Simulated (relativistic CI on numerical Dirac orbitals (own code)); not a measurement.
**Electric-dipole lines of Og¹⁸⁺**

Method of calculation: Dirac-Coulomb-Breit CI, orbitals from a KLI potential per configuration, QED by a radiative potential, unscaled Slater integrals (own radial code, finite nucleus).

Configurations in the expansion (outside the closed core [Xe] 4f14 5d10): 5f¹⁴6s²6p⁶, 5f¹⁴6s²6p⁵6d, 5f¹⁴6s²6p⁵6f, 5f¹⁴6s6p⁶6d, 5f¹³6s²6p⁶5g, 5f¹⁴6s²6p⁵7s, 5f¹³6s²6p⁶6d, 5f¹⁴6s²6p⁵6g, 5f¹⁴6s²6p⁵5g, 5f¹⁴6s6p⁶6f, 5f¹⁴6s²6p⁵7p, 5f¹³6s²6p⁶7s, 5f¹⁴6s6p⁶6g, 5f¹⁴6s²6p⁵7d, 5f¹³6s²6p⁶7p, 5f¹³6s²6p⁶6f, 5f¹⁴6s²6p⁵8s, 5f¹⁴6s6p⁶7s, 5f¹⁴6p⁶6d², 5f¹⁴6p⁵6d³, 5f¹⁴6p⁵6d²6f, 5f¹³6p⁶5g6d², 5f¹⁴6p⁵6d²7s, 5f¹³6p⁶6d³. Double excitations out of closed p, d and f shells are left out; levels of such configurations are missing from the list, as are those of other unlisted configurations, and high levels can miss mixing partners. These lack a partner that the ground configuration has and come out too high: 5f¹⁴6s²6p⁵6g, 5f¹⁴6s²6p⁵5g, 5f¹⁴6s²6p⁵7p, 5f¹³6s²6p⁶7s, 5f¹⁴6s²6p⁵7d.

| λ vac (Å) | Lower | Upper | A (s⁻¹) | log gf | S velocity/length |
| --- | --- | --- | --- | --- | --- |
| 42.119 | 5f¹⁴6s²6p⁶ ¹S0 [1] | 5f¹⁴6s²6p⁵7d ³D°1 [167] | 5.62e+12 | 0.65 | 0.53 |
| 45.447 | 5f¹⁴6s²6p⁶ ¹S0 [1] | 5f¹³6s²6p⁶5g ¹P°1 [165] | 2.45e+13 | 1.36 | 0.53 |
| 76.973 | 5f¹⁴6s²6p⁶ ¹S0 [1] | 5f¹⁴6s²6p⁵6d ³D°1 [42] | 1.16e+12 | 0.49 | 0.62 |
| 85.386 | 5f¹⁴6s²6p⁵6d ³F°4 [6] | 5f¹⁴6s6p⁶6d ³D3 [94] | 7.38e+11 | 0.75 | 0.96 |
| 85.540 | 5f¹⁴6s²6p⁵6d ³F°3 [4] | 5f¹⁴6s6p⁶6d ³D2 [75] | 8.57e+11 | 0.67 | 0.92 |
| 134.58 | 5f¹³6s²6p⁶6d ³H°4 [27] | 5f¹³6s²6p⁶6f ³I5 [138] | 3.60e+11 | 1.03 | 0.92 |
| 135.86 | 5f¹⁴6s²6p⁵6d ³P°1 [3] | 5f¹⁴6s²6p⁵6f ³D2 [38] | 1.96e+11 | 0.43 | 0.89 |
| 136.07 | 5f¹³6s²6p⁶6d ³H°5 [19] | 5f¹³6s²6p⁶6f ³I6 [124] | 2.12e+11 | 0.88 | 0.94 |
| 136.34 | 5f¹⁴6s²6p⁵6d ³D°2 [5] | 5f¹⁴6s²6p⁵6f ³F3 [40] | 2.74e+11 | 0.73 | 0.93 |
| 137.06 | 5f¹⁴6s²6p⁵6d ³F°3 [4] | 5f¹⁴6s²6p⁵6f ³G4 [39] | 3.52e+11 | 0.95 | 0.97 |
| 143.45 | 5f¹⁴6s²6p⁶ ¹S0 [1] | 5f¹⁴6s²6p⁵6d ¹P°1 [9] | 3.67e+11 | 0.53 | 0.35 |
| 148.29 | 5f¹³6s²6p⁶6d ³H°5 [47] | 5f¹³6s²6p⁶6f ³I6 [146] | 3.27e+11 | 1.15 | 0.90 |
| 148.36 | 5f¹³6s²6p⁶6d ³H°6 [29] | 5f¹³6s²6p⁶6f ³I7 [130] | 3.22e+11 | 1.20 | 0.91 |
| 149.09 | 5f¹³6s²6p⁶6d ³G°5 [33] | 5f¹³6s²6p⁶6f ³H6 [135] | 2.62e+11 | 1.05 | 0.92 |
| 149.16 | 5f¹⁴6s²6p⁵6d ³F°4 [6] | 5f¹⁴6s²6p⁵6f ³G5 [41] | 3.19e+11 | 1.07 | 0.95 |
| 149.29 | 5f¹⁴6s²6p⁵6d ¹D°2 [7] | 5f¹⁴6s²6p⁵6f ¹F3 [43] | 2.64e+11 | 0.79 | 0.88 |
| 151.18 | 5f¹⁴6s²6p⁵6d ³D°3 [8] | 5f¹⁴6s²6p⁵6f ³F4 [45] | 2.82e+11 | 0.94 | 0.92 |
| 169.55 | 5f¹⁴6s²6p⁵6f ³G5 [41] | 5f¹⁴6s²6p⁵6g ³H°6 [116] | 2.65e+11 | 1.17 | 1.01 |
| 194.01 | 5f¹⁴6s²6p⁵7p ³D2 [13] | 5f¹⁴6s²6p⁵7d ³F°3 [62] | 1.42e+11 | 0.75 | 1.01 |
| 226.79 | 5f¹⁴6s²6p⁵7s ³P°2 [10] | 5f¹⁴6s²6p⁵7p ³D3 [55] | 9.57e+10 | 0.71 | 0.95 |

Terms are leading LS components. Brackets give the number of a level in order of energy, since labels repeat. The list gives strong lines, with weight on those to low levels, among the lowest 185 of 2172 levels, so that lines to higher ones, which can be the strongest, are missing. Levels whose partners in the same complex of configurations lie outside the list can be far off, and so can their lines. Rates are taken at the computed energies, electric ones in the length gauge. A velocity-to-length ratio far from 1 marks an uncertain rate.

At this charge energies of transitions that change n are usually good to better than 1 %, and those within a shell (Δn = 0) to a few per cent.

LS names give the leading component of a level, which can be under half, so a name can repeat, a term be missing and a line seem to break the LS rules.

The calculation behind this needed 4.3 s of wall time on one thread of Arm Neoverse V1. The host was shared with other jobs.
